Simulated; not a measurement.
Trial structure: H6S2Si2 (intended: SMILES S[SiH2][SiH2]S), torsions set: S1-Si2-Si3-S4 = 120 deg, H5-S1-Si2-Si3 = 60 deg, Si2-Si3-S4-H10 = -60 deg.

```xyz
10

S      2.3360     1.0226    -0.1253
Si     0.7212     0.0578     0.9078
Si    -1.0899     0.0438    -0.3981
S     -1.6908    -1.9847    -0.7581
H      1.6127     2.2243    -0.2402
H      0.4228     0.7929     2.1457
H      1.1012    -1.3248     1.2330
H     -0.7753     0.6973    -1.6771
H     -2.1805     0.7674     0.2717
H     -0.4573    -2.2964    -1.3594
```
Charge 0, spin multiplicity 1.

Problem. What does the optimisation end at, by B3LYP (VWN5)/def2-TZVP, restricted?

Solution. After 9 energy evaluations the energy has fallen by 6.31 kcal/mol and the intended bonds are there. The end point (C1): first-order saddle, 43i cm⁻¹. The set torsions now read 119, 55, -56°. The lowest imaginary mode moves mainly H7, H6, H8, H5, H9.
Followed downhill from there, the structure relaxes by a further 1.29 kcal/mol and now the bonds are those of the previous point (now against before: another conformation, S–Si–Si–S torsions 180° against 119°). The end point (Ci): minimum. The set torsions now read -180, 61, -61°.

Final geometry:
```xyz
10

S      2.2399     1.6760     0.3279
Si     0.9500    -0.0196     0.6998
Si    -0.9206    -0.0366    -0.7269
S     -2.2092    -1.7330    -0.3532
H      1.3161     2.6084     0.6221
H      0.5135    -0.0683     2.1167
H      1.8145    -1.1923     0.4244
H     -0.4848     0.0114    -2.1444
H     -1.7861     1.1357    -0.4522
H     -1.2842    -2.6648    -0.6448
```

Bonds are judged by distance (1.2 times the sum of covalent radii, 1.32 for bridging hydrogen, 1.5 where pieces are held stiffly; atoms across a flat four-ring of two O, N, S or halogen bridges, and doubly bridged s-block atoms, are not joined).
